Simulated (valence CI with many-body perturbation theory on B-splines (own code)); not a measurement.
**Hyperfine factors and g values of Lr32+**

Computed by configuration interaction combined with many-body perturbation theory (CI+MBPT): three valence electrons over a frozen Dirac-Fock core [Xe] 4f14, a basis of 9 s, 9 p, 10 d, 8 f, 5 g, 3 h, 1 i functions for each j, with the one-electron correlation potential Σ1 (screened to all orders), the two-electron term Σ2, the three-electron term Σ3, Breit, model QED; selected single and double excitations, second order for the rest (own B-spline code, finite nucleus).

No measured spectrum was set against this ion. As an estimate, large intervals hold to a few tenths of a per cent, small ones and those within an open d or f shell to about a per cent. Only levels of the ground parity were solved; by the run's estimate the other parity begins above the list, which can be wrong where configurations are misplaced.

A/g_I is the dipole constant over the nuclear g factor μ/I (μ in nuclear magnetons, uniformly magnetised nucleus), B/Q the quadrupole constant per barn. Both hold the static response of the core; the bare values leave it out. Large factors of s and p1/2 electrons are usually good to 5 to 10 %; those of open d and f shells near neutrality can be off by tens of per cent, and small factors of p3/2, d and f electrons come from cancelling terms and can be off by a factor of two or in sign, in half-filled shells by more. B is blank for J = 1/2, where it vanishes, and for nearly pure S terms. Energies count from the lowest level.

Levels are named by their leading jj configuration (3d3/2^4 stands for four electrons in 3d with j = 3/2), which in mixed levels can hold well under half, so a name can repeat and another be missing. Letters in brackets count levels of one name in rising energy.

```tsv
Level	E (eV)	g	A/g_I (MHz)	A/g_I bare	B/Q (MHz/b)	B/Q bare
(5d3/2^3) J=3/2	0.000	0.738	25800	24600	-19500	-18100
(5d3/2^2 5d5/2) J=5/2 [a]	21.192	1.061	12800	13700	-10700	-10000
(5d3/2^2 5d5/2) J=3/2	22.689	1.172	9070	10800	-2780	-2530
(5d3/2^2 5d5/2) J=7/2	24.151	1.041	14300	15100	7550	6650
(5d3/2^2 5d5/2) J=9/2	24.184	1.035	14800	15600	19700	17500
(5d3/2^2 5d5/2) J=1/2	24.206	1.808	-17800	-12100		
(5d3/2^2 5d5/2) J=5/2 [b]	30.536	1.230	6850	9030	31600	28600
(5d3/2 5d5/2^2) J=7/2 [a]	44.887	1.134	9400	10600	-3690	-3490
(5d3/2 5d5/2^2) J=9/2	46.340	1.137	10100	11500	3980	3240
(5d3/2 5d5/2^2) J=3/2 [a]	47.409	1.113	11700	13100	-17800	-16200
(5d3/2 5d5/2^2) J=1/2	48.217	1.523	-9310	-6090		
(5d3/2 5d5/2^2) J=5/2 [a]	48.416	1.319	632	2850	20800	19000
(5d3/2 5d5/2^2) J=11/2	48.978	1.088	12000	13100	37900	34600
(5d3/2 5d5/2^2) J=5/2 [b]	51.054	1.087	13000	14300	-7630	-6960
(5d3/2 5d5/2^2) J=7/2 [b]	51.159	1.087	12500	13700	8210	7730
(5d3/2 5d5/2^2) J=3/2 [b]	56.568	0.870	22600	22600	25200	23000
(5d5/2^3) J=9/2	69.983	1.173	7620	9080	1970	1840
(5d5/2^3) J=3/2	73.393	1.157	8030	9360	985	912
(5d5/2^3) J=5/2	76.243	1.175	7610	9110	1790	1670
```

Time and hardware: the run behind this took 78 s of wall time on one thread of Arm Neoverse V1. The host was shared with other jobs, which can slow a run.
